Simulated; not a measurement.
Ionisation ladder of curium, from Cm XLV to Cm LXVI. Each ion is in the ground configuration listed by NIST, and IE = E(next ion) - E(this ion). Calculated with a radial shooting solver on a logarithmic mesh with Libxc functionals: non-relativistic Kohn-Sham, LDA (Slater exchange, Perdew-Wang correlation), spin-unpolarised, spherical densities, point nucleus; relativity is left out, which matters for an element this heavy.

species        configuration  IE, Delta-SCF (eV)  -e(HOMO) (eV)  HOMO  <r> HOMO (bohr)
Cm XLV         [Kr] 4d10 4f6              2206.6         2167.7    4f            0.288
Cm XLVI        [Kr] 4d10 4f5              2284.9         2245.6    4f            0.286
Cm XLVII       [Kr] 4d10 4f4              2364.3         2324.5    4f            0.283
Cm XLVIII      [Kr] 4d10 4f3              2444.6         2404.3    4f            0.281
Cm XLIX        [Kr] 4d10 4f2                   ?         2485.1    4f            0.279
Cm L           [Kr] 4d10 4f1              2608.2         2566.9    4f            0.276
Cm LI              [Kr] 4d10                   ?         2952.5    4d            0.303
Cm LII              [Kr] 4d9              3065.9         3028.0    4d            0.301
Cm LIII             [Kr] 4d8              3142.3         3104.0    4d            0.300
Cm LIV              [Kr] 4d7              3219.1         3180.6    4d            0.298
Cm LV               [Kr] 4d6              3296.6         3257.8    4d            0.297
Cm LVI              [Kr] 4d5              3374.5         3335.5    4d            0.295
Cm LVII             [Kr] 4d4              3453.0         3413.7    4d            0.294
Cm LVIII            [Kr] 4d3              3532.0         3492.4    4d            0.292
Cm LIX              [Kr] 4d2              3611.5         3571.7    4d            0.291
Cm LX               [Kr] 4d1              3691.5         3651.4    4d            0.289
Cm LXI                  [Kr]              3991.7         3953.3    4p            0.302
Cm LXII    [Ar] 3d10 4s2 4p5              4068.5         4030.0    4p            0.301
Cm LXIII   [Ar] 3d10 4s2 4p4                   ?         4107.0    4p            0.300
Cm LXIV    [Ar] 3d10 4s2 4p3              4222.7         4184.1    4p            0.299
Cm LXV     [Ar] 3d10 4s2 4p2                   ?         4261.3    4p            0.298
Cm LXVI    [Ar] 3d10 4s2 4p1              4377.0         4338.5    4p            0.297

Estimate the withheld Delta-SCF values.

Answer. Cm XLIX: 2526.0 eV (NIST 2490); Cm LI: 2990.2 eV (NIST 2976); Cm LXIII: 4145.5 eV (NIST 4239); Cm LXV: 4299.9 eV (NIST 4791).

Beside tabulated values, note that spin-unpolarised runs miss the spin-polarisation part of the exchange energy of open shells.

Cost: 23 timed runs behind this needed 0.06 to 0.09 s of wall time each (median 0.08 s), on one thread (processor not recorded).
